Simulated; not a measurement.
Reaction (substitution at a C–Si bond): `CO[SiH](C)[GeH3]` + `[OH][GaH][SH]` → `C[O][GaH][SH]` + `CO[SiH2][GeH3]`

Calculated with an electronic-structure code (gas phase, PBE0-D4/def2-TZVP geometries, no zero-point term in ΔE). CCSD(T)/CBS is the MP2 limit (def2-TZVPP, def2-QZVPP) plus CCSD(T) − MP2 in def2-TZVPP, frozen cores. DFT in def2-TZVPP. For Ga, Ge outer-core shells are correlated without core-valence functions, which leaves a few kJ/mol of doubt a bond. Scalar relativity is left out up to krypton. Each species was taken in one conformer, which may not be the lowest.

`CO[SiH](C)[GeH3]`:

```xyz
15

C    -0.486   -1.900   -1.312
O     0.428   -0.861   -1.057
Si    0.002    0.548   -0.315
C     1.504    1.643   -0.330
Ge   -0.762    0.150    1.916
H     0.029   -2.678   -1.879
H    -1.342   -1.550   -1.900
H    -0.863   -2.342   -0.382
H    -1.123    1.182   -1.069
H     1.279    2.610    0.127
H     2.325    1.184    0.226
H     1.838    1.816   -1.356
H    -1.954   -0.826    1.962
H    -1.227    1.466    2.569
H     0.352   -0.441    2.800
```

`[OH][GaH][SH]`:

Z-matrix (Å, degrees):
```
Ga
S 1 2.188
O 1 1.786 2 112.6
H 1 1.554 2 124.3 3 180.0
H 2 1.345 1 92.3 3 -0.0
H 3 0.959 1 114.2 2 179.9
```

`C[O][GaH][SH]`:

```xyz
9

C     1.065    0.572   -0.588
O     0.863    0.078    0.709
Ga   -0.657   -0.652    1.279
S    -2.327   -0.783   -0.147
H     0.381    1.395   -0.834
H     2.086    0.959   -0.658
H     0.951   -0.205   -1.355
H    -0.725   -1.152    2.741
H    -1.636   -0.210   -1.147
```

`CO[SiH2][GeH3]`:

Cartesian coordinates in Å:
```
C -1.833 -0.495 -0.626
O -0.982 0.563 -1.000
Si 0.174 1.174 0.000
Ge 1.835 -0.445 0.569
H -2.535 -0.672 -1.441
H -1.271 -1.419 -0.445
H -2.403 -0.253 0.279
H 0.788 2.308 -0.732
H -0.442 1.674 1.264
H 1.229 -1.640 1.329
H 2.895 0.196 1.482
H 2.545 -0.992 -0.680
```

CCSD(T)/CBS gives +110.8 kJ/mol.

(1) Another level gave +97.5 kJ/mol. Which?
A. r2SCANh/def2-TZVPP
B. B2PLYP/def2-TZVPP
C. BLYP/def2-TZVPP
D. MP2/def2-TZVPP

Largest T1 diagnostic among the species: 0.014.

Results:

(1) C. BLYP 97.5, r2SCANh 109.9, B2PLYP 105.0, MP2/def2-TZVPP 114.7 kJ/mol.

In def2-TZVPP, CCSD(T) changes the Hartree–Fock value by +12.4 kJ/mol (the triples alone add +0.6 kJ/mol) and MP2 changes it by +20.1 kJ/mol. Leaving LDA and LC-ωPBE aside and taking each functional with its dispersion term where it has one, the values, not all of them listed here, spread over 12.9 kJ/mol, from BLYP-D4 to PBE-QIDH. From BLYP to BHLYP (50 % exact exchange), in def2-TZVPP and without D4, ΔE moves by +3.8 kJ/mol.

CCSD(T)/CBS has its own doubt, a few kJ/mol and more with outer-core shells, so smaller differences from it don't rank the levels.

Wall-clock times of runs on species here (6 to 15 atoms): BLYP-D4/def2-TZVPP single point (4 runs), 1.6 to 2.3 s each; LC-wPBE/def2-TZVPP single point (4 runs), 2.1 to 3 s each; PBE0-D4/def2-TZVPP single point (4 runs), 1.8 to 3.7 s each; PBE0-D4/def2-TZVP relaxation (4 runs), 16 to 83 s each; PBE0-D4/def2-TZVP vibrational analysis (4 runs), 51 s to 3 min each; CCSD(T)/def2-TZVPP single point (4 runs), 23 s to 6.4 min each. They ran on 2 to 8 threads of Arm Neoverse V1 or Arm Neoverse V2 (where recorded). Some hosts were shared with other jobs. The program was a development build.
